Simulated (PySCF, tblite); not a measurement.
Isomers of C7H9F2 (doublet state), one GFN2-xTB conformer each. Single-point energies are computed at B3LYP/pcH-1 (PySCF, gas phase, no added dispersion term), electronic only. GFN2-xTB treats the open shell by occupation alone, and not every SCF solution was tested for stability.

```json
{"SMILES": "C[C](/C=C/F)/C(C)=C/F", "GFN2-xTB relative energy (kJ/mol)": "44.2"}
{"SMILES": "CCC1=C[CH][C@@H](F)[C@H]1F", "GFN2-xTB relative energy (kJ/mol)": "0.0"}
{"SMILES": "[CH2][C@H](/C=C/F)/C(C)=C/F", "GFN2-xTB relative energy (kJ/mol)": "184.1"}
```

Conformers: `[CH3:1][C:2](/[CH:3]=[CH:4]/[F:5])/[C:6]([CH3:7])=[CH:8]/[F:9]` (doublet state) with C1–C2–C3–C4 -3°, C1–C2–C6–C7 7°; `[CH3:1][CH2:2][C:3]1=[CH:4][CH:5][C@@H:6]([F:7])[C@H:8]1[F:9]` (doublet state) with C1–C2–C3–C4 0°; `[CH2:1][C@H:2](/[CH:3]=[CH:4]/[F:5])/[C:6]([CH3:7])=[CH:8]/[F:9]` (doublet state) with H–C1–C2–C3 -177° and 5°, C1–C2–C3–C4 128°, C1–C2–C6–C7 -148°.

**Question.** What does B3LYP/pcH-1 give for the same structures?

**Answer.** 
```csv
SMILES,B3LYP/pcH-1 E (Eh),B3LYP/pcH-1 (kJ/mol),GFN2-xTB (kJ/mol),point group
CCC1=C[CH][C@@H](F)[C@H]1F,-471.81429,0.0,0.0,C1
C[C](/C=C/F)/C(C)=C/F,-471.80352,28.3,44.2,C1
[CH2][C@H](/C=C/F)/C(C)=C/F,-471.76108,139.7,184.1,C1
```

Both levels put the same isomer lowest; measured from each level's own lowest isomer, the values differ by up to 44.4 kJ/mol ([CH2][C@H](/C=C/F)/C(C)=C/F: 184.1 against 139.7). 

**Question.** What happens when harmonic zero-point energies from GFN2-xTB frequencies are added?

**Answer.** 
```json
{"SMILES": "CCC1=C[CH][C@@H](F)[C@H]1F", "ZPE (kJ/mol)": "368.8", "electronic (kJ/mol)": "0.0", "with ZPE (kJ/mol)": "0.0"}
{"SMILES": "C[C](/C=C/F)/C(C)=C/F", "ZPE (kJ/mol)": "362.6", "electronic (kJ/mol)": "28.3", "with ZPE (kJ/mol)": "22.1"}
{"SMILES": "[CH2][C@H](/C=C/F)/C(C)=C/F", "ZPE (kJ/mol)": "355.7", "electronic (kJ/mol)": "139.7", "with ZPE (kJ/mol)": "126.6"}
```

The zero-point energies span 13.1 kJ/mol. The order is unchanged.

Wall time of the runs with 18 atoms in the input: PySCF (3 runs), 82 s to 3.9 min each. They ran on one thread of various Arm Neoverse and Intel Xeon processors. The hosts were shared, so the times are rough.
